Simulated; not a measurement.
Species: the curium ion Cm+. Configuration: [Rn] 5f7 7s2. All-electron calculation, Dirac Kohn-Sham, PBEsol, spin-unpolarised, spherical densities, point nucleus; open shells fill j = l - 1/2 first. Program: a radial shooting solver on a logarithmic mesh with Libxc functionals.

Radial electron density D(r) = 4 pi r^2 rho(r):

```
   r/bohr * D(r) (the largest magnitude, 187, reaches the edge; | marks zero)
 0.001159 |         *
 0.001583 |              *
  0.00218 |                    *
 0.002979 |                           *
 0.004102 |                                   *
 0.005604 |                                         *
 0.007717 |                                            *
  0.01054 |                                          *
  0.01452 |                                       *
  0.01984 |                                       *
  0.02732 |                                               *
  0.03732 |                                                      *
  0.05139 |                                                  *
  0.07021 |                                            *
  0.09669 |                                                   *
   0.1321 |                                                 *
   0.1819 |                                  *
   0.2485 |                                      *
   0.3422 |                               *
   0.4675 |               *
   0.6439 |            *
   0.8796 |        *
    1.211 |    *
    1.655 |  *
    2.279 |*
    3.113 *
    4.288 *
    5.858 *
    8.067 *
```

D(r) has 4 maxima, at r = 0.00810, 0.0395, 0.111, 0.271 bohr, and minima at 0.0170, 0.0696, 0.195 bohr, inside which lie 2.10, 10.85, 30.23 electrons.

Time and hardware: the run behind this took 0.28 s of wall time on one thread (processor not recorded).
